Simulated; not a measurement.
All-electron atom: Th4+ in [Rn].

Method: scalar-relativistic Kohn-Sham, RPBE, spin-unpolarised, spherical densities, finite nucleus; Fermi nuclear charge, rms radius 5.7848 fm; computed with a radial shooting solver on a logarithmic mesh with Libxc functionals.

Energy parts (hartree):
part                       energy
total                 -26431.7682
kinetic                30776.1562
electron-nucleus      -66520.7870
Hartree                 9765.8571
exchange-correlation    -452.9945

Orbitals (lengths in bohr, moments of r in powers of bohr; r(max) is where P^2 peaks):
| orbital | occ. | eigenvalue (hartree) | r(max) | <r^4> | <r> | <r^2> |
|---|---|---|---|---|---|---|
| 1s | 2 | -4040.472 | 0.008453 | 2.202e-07 | 0.01410 | 0.0002786 |
| 2s | 2 | -750.3554 | 0.04996 | 0.00003047 | 0.05923 | 0.004174 |
| 2p | 6 | -628.5598 | 0.04243 | 0.00002715 | 0.05487 | 0.003689 |
| 3s | 2 | -189.0033 | 0.1412 | 0.001077 | 0.1528 | 0.02673 |
| 3p | 6 | -154.9746 | 0.1434 | 0.001264 | 0.1565 | 0.02843 |
| 3d | 10 | -124.3517 | 0.1171 | 0.0009741 | 0.1422 | 0.02364 |
| 4s | 2 | -48.44209 | 0.3150 | 0.02207 | 0.3318 | 0.1242 |
| 4p | 6 | -37.30899 | 0.3355 | 0.03036 | 0.3564 | 0.1442 |
| 4d | 10 | -25.73100 | 0.3390 | 0.03858 | 0.3706 | 0.1581 |
| 4f | 14 | -13.33563 | 0.2963 | 0.04680 | 0.3702 | 0.1609 |
| 5s | 2 | -11.61844 | 0.6600 | 0.4144 | 0.6975 | 0.5434 |
| 5p | 6 | -8.22540 | 0.7325 | 0.6812 | 0.7844 | 0.6902 |
| 5d | 10 | -4.55878 | 0.8335 | 1.441 | 0.9273 | 0.9759 |
| 5f | 0 | -1.32319 | 1.133 | 11.74 | 1.456 | 2.520 |
| 6s | 2 | -2.87707 | 1.409 | 9.219 | 1.517 | 2.561 |
| 6p | 6 | -2.02175 | 1.657 | 18.97 | 1.808 | 3.645 |
| 6d | 0 | -1.15775 | 2.171 | 66.10 | 2.447 | 6.716 |
| 7s | 0 | -1.07588 | 3.051 | 166.6 | 3.169 | 11.09 |
| 7p | 0 | -0.83559 | 3.592 | 321.3 | 3.731 | 15.40 |

The highest occupied level is 6p at -55.015 eV. The density falls to 0.001 e/bohr^3 at r = 3.50 bohr. Summed over all electrons, <r^2> = 47.42 bohr^2, which gives a Langevin (diamagnetic) susceptibility term of -37.6 x 10^-6 cm^3/mol. For comparison, the ionisation energy in NIST's Atomic Spectra Database is 58 eV (theoretical). In exact Kohn-Sham theory the highest level is minus the ionisation energy, but local and semilocal functionals leave it too shallow, through self-interaction and a potential that decays too fast; potentials with the right tail come closer. The electron density at the nucleus is 5.732e+06 e/bohr^3 (large components only).

Beside tabulated values, note that scalar-relativistic runs lack spin-orbit coupling.

Cost: the calculation behind this took 0.22 s on one thread (processor not recorded).
